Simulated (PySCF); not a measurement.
**Ionisation energy of Hs⁹⁴⁺ by level of theory**

Hs⁹⁴⁺ [Ne] 3s2 3p2 (3P) → Hs⁹⁵⁺ [Ne] 3s2 3p1 (2P), as a difference of total energies. Calculation: PySCF 2.14, in an uncontracted even-tempered set (16 s from 40 bohr⁻², ratio 2.5; 10 p from 52 bohr⁻², ratio 2.5; 4 d from 190 bohr⁻², ratio 2.7; 4 f from 290 bohr⁻², ratio 2.7); the non-relativistic Hamiltonian (point nucleus). Correlated levels: outer shells: 1s2 frozen; virtual orbitals above 40 to 60 times the deepest correlated orbital energy dropped. The calculations carry no spin-orbit coupling.

| method | ionisation energy (eV) |
| --- | --- |
| UHF | 14443.4 |
| LDA | 14444.9 |
| PBE | 14446.7 |
| PBE0 | 14446.3 |
| r2SCAN | 14446.4 |
| PW91 | 14448.0 |
| revPBE | 14446.6 |
| MP2 (outer shells) | 14442.8 |
| SCS-MP2 (outer shells) | 14442.4 |

Spin-orbit coupling is strong in these open shells (close to jj coupling). The scalar numbers leave it out and a first-order estimate fails, so it can dominate the gap to the real levels.

The gap to the reference is mostly relativistic.

For comparison: 17500 ± 400 eV (theoretical estimate listed by NIST; NIST Atomic Spectra Database, ionization energies).
